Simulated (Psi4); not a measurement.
CH3BO, charge +1, doublet, geometry from GFN2-xTB (a state made from the parent by changing its charge; the spin is typed, not shown lowest); CCSD/STO-3G (Psi4).

Input for Psi4:
```
memory 2 GB

molecule {
1 2
B    -1.21961572   -0.11677720   -0.41183083
H    -1.80459620   -0.74642387    0.41794862
H    -1.50198454    0.91246040   -0.94860716
H    -1.63352169   -0.78347058   -1.31279656
O     1.23323874    0.14363075    0.44744548
C     0.19537852    0.00871234    0.05384089
}

set {
  basis sto-3g
  reference uhf
}

energy('ccsd')
print_variables()
```

Question: Predict the main parts of the log of this Psi4 run.

Answer: 
```
   => Loading Basis Set <=

    Name: STO-3G
    Role: ORBITAL
    Keyword: BASIS

         ---------------------------------------------------------
                                   SCF
               by Justin Turney, Rob Parrish, Andy Simmonett
                          and Daniel G. A. Smith
                              UHF Reference
         ---------------------------------------------------------

  ==> Geometry <==

    Molecular point group: c1
    Full point group: C1

    Geometry (in Angstrom), charge = 1, multiplicity = 2:

       Center              X                  Y                   Z               Mass
    ------------   -----------------  -----------------  -----------------  -----------------
         B           -1.306801320141    -0.128531551907    -0.445406103810    11.009305360000
         H           -1.891781800141    -0.758178221907     0.384373346190     1.007825032230
         H           -1.589170140141     0.900706048093    -0.982182433810     1.007825032230
         H           -1.720707290141    -0.795224931907    -1.346371833810     1.007825032230
         O            1.146053139859     0.131876398093     0.413870206190    15.994914619570
         C            0.108192919859    -0.003042011907     0.020265616190    12.000000000000

  Running in c1 symmetry.

  Rotational constants: A =      4.79923  B =      0.29532  C =      0.28906 [cm^-1]
  Rotational constants: A = 143877.44427  B =   8853.38712  C =   8665.86329 [MHz]
  Nuclear repulsion =   57.065657411556359

  Charge       = 1
  Multiplicity = 2
  Electrons    = 21
  Nalpha       = 11
  Nbeta        = 10

  ==> Algorithm <==

  SCF Algorithm Type is PK.
  DIIS enabled.
  MOM disabled.
  Fractional occupation disabled.
  Guess Type is SAD.
  Energy threshold   = 1.00e-08
  Density threshold  = 1.00e-08
  Integral threshold = 1.00e-12

  ==> Primary Basis <==

  Basis Set: STO-3G
    Blend: STO-3G
    Number of shells: 12
    Number of basis functions: 18
    Number of Cartesian functions: 18
    Spherical Harmonics?: true
    Max angular momentum: 1

  ==> Integral Setup <==

  Using in-core PK algorithm.
   Calculation information:
      Number of atoms:                   6
      Number of AO shells:              12
      Number of primitives:             36
      Number of atomic orbitals:        18
      Number of basis functions:        18

      Integral cutoff                 1.00e-12
      Number of threads:                 1

  Performing in-core PK
[...]
  @UHF Final Energy:  -136.97886140306929
    Total Energy =                       -136.9788614030692884
[...]
              4   7         0.0075779262
              7   3         0.0055211969
              5   3         0.0052736127

    Largest TIJAB Amplitudes:
      7   6   1   0        -0.0375148074
      8   7   6   1        -0.0145601159
      9   8   2   1         0.0140766596
      8   6   6   0        -0.0140066809
      7   5   6   1        -0.0139947662
      6   5   6   0        -0.0130341204
     10   8   3   0        -0.0120216268
      9   6   1   0         0.0119850932
      6   5   3   0         0.0112808206
     10   8   2   0        -0.0111358701

    Largest Tijab Amplitudes:
      7   6   2   1        -0.0458333911
      7   6   1   0        -0.0208919032
      9   7   1   0        -0.0188961837
      6   5   7   1        -0.0178731909
      7   5   7   2        -0.0169665432
      9   8   3   1         0.0163556141
      9   7   2   1        -0.0152443186
      7   5   3   2         0.0134897682
      6   5   3   1         0.0132007347
      8   6   7   1        -0.0119160005

    Largest TIjAb Amplitudes:
      6   7   0   2        -0.1103687478
      7   6   1   1        -0.1077500606
      7   7   1   2        -0.0723727132
      6   6   0   1        -0.0654087285
      6   7   0   0         0.0497046076
      9   9   5   5        -0.0486895257
      7   7   1   0         0.0336535641
      8   8   4   6        -0.0329257484
      7   9   1   1         0.0311198512
      9   9   2   0        -0.0309599340

    SCF energy       (wfn)                    = -136.978861403069288
    Reference energy (file100)                = -136.978861403069402

    Opposite-spin MP2 correlation energy      =   -0.138857180624118
    Same-spin MP2 correlation energy          =   -0.040362688504462
    Singles MP2 correlation energy            =   -0.000000000000000
    MP2 correlation energy                    =   -0.179219869128580
      * MP2 total energy                      = -137.158081272197990

    Opposite-spin CCSD correlation energy     =   -0.170096163038096
    Same-spin CCSD correlation energy         =   -0.030901875087211
    Singles CCSD correlation energy           =    0.000000000000000
    CCSD correlation energy                   =   -0.200998038125307
      * CCSD total energy                     = -137.179859441194708

  Variable Map:
  ----------------------------------------------------------------------------
[...]
  Array Variable Map:
  ----------------------------------------------------------------------------
[...]
[...]
```
